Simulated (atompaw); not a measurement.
**Before and after: PAW (atompaw) potential for Cm**

- Element: Cm
- Generator: atompaw 4.2.0.5
- Type: PAW
- Functional: PBE
- Relativity: scalar-relativistic
- Frozen core: [Xe] 4f14 5d10
- Valence charge: 18
- Reference configuration: 5f7 6s2 6p6 6d1 7s2 7p0
- Partial waves: 6s (bound): rc 2.20 bohr; 7s (bound): rc 3.00 bohr; 6p (bound): rc 2.60 bohr; 7p (bound, empty): rc 3.00 bohr; 6d (bound): rc 2.45 bohr; 6d channel at 0.8 Ry: rc 3.00 bohr; 5f (bound): rc 1.30 bohr; 5f channel at 0.8 Ry: rc 1.30 bohr
- Local potential: bessel scheme, radius 2.35 bohr
- Core correction: smooth core density matched at 2.05 bohr
- Augmentation charge: besselshape compensation charge, radius 2.50 bohr; PAW radius 3.00 bohr; waves and projectors: custom rrkj gramschmidtortho

Change: waves 6s (bound); 7s (bound); 6p (bound); 7p (bound); 6d (bound); 6d channel at 0.8 Ry; 5f (bound); 5f channel at 0.8 Ry; augmentation besselshape compensation charge, radius 2.50 bohr; PAW radius 3.00 bohr; waves and projectors: bloechl.

Cutoffs: the cutoffs (Ry, on a coarse ladder) from which the occupation-weighted sum of valence levels, in a spherical-Bessel basis at the reference potential, stays within 10 and 1 mRy of its value at 400 Ry; they do not see the model core or the augmentation charge, which bear on the density cutoff.

Problem. What does the change do?

Solution. The potential gets softer (110 Ry and 180 Ry → 30 Ry and 35 Ry); the range in which the s phases agree widens (upper end 2.3 → 3.5); the range in which the p phases agree widens (upper end 0.7 → at the end of the scan); neither file shows a bound ghost.

| quantity | base | changed |
| --- | --- | --- |
| cutoff, loose | 110 Ry | 30 Ry |
| cutoff, tight | 180 Ry | 35 Ry |
| loose cutoff by channel (10 mRy a level) | s 10 Ry, p 10 Ry, d 12 Ry, f 80 Ry | s 12 Ry, p 12 Ry, d 8 Ry, f 21 Ry |
| bound ghosts | none | none |
| s: phases at 3.02 bohr within 0.05 rad from the reference energy up to (Ry; the scan ends near 5) | 2.3 | 3.5 |
| p: phases at 3.02 bohr within 0.05 rad from the reference energy up to (Ry; the scan ends near 5) | 0.7 | to the end of the scan |
| d: phases at 3.02 bohr within 0.05 rad from the reference energy up to (Ry; the scan ends near 5) | to the end of the scan | to the end of the scan |
| f: phases at 3.02 bohr within 0.05 rad from the reference energy up to (Ry; the scan ends near 5) | to the end of the scan | 4.5 |
| lowest overlap eigenvalue by channel | s 0.38, p 0.09, d 0.78, f 1.00 | s 0.43, p 0.57, d 0.81, f 0.88 |

 The cutoffs see the waves, projectors and local potential, not the compensation charge or the core.

Two timed runs behind this needed 15 s of wall time each, on one thread (processor not recorded).
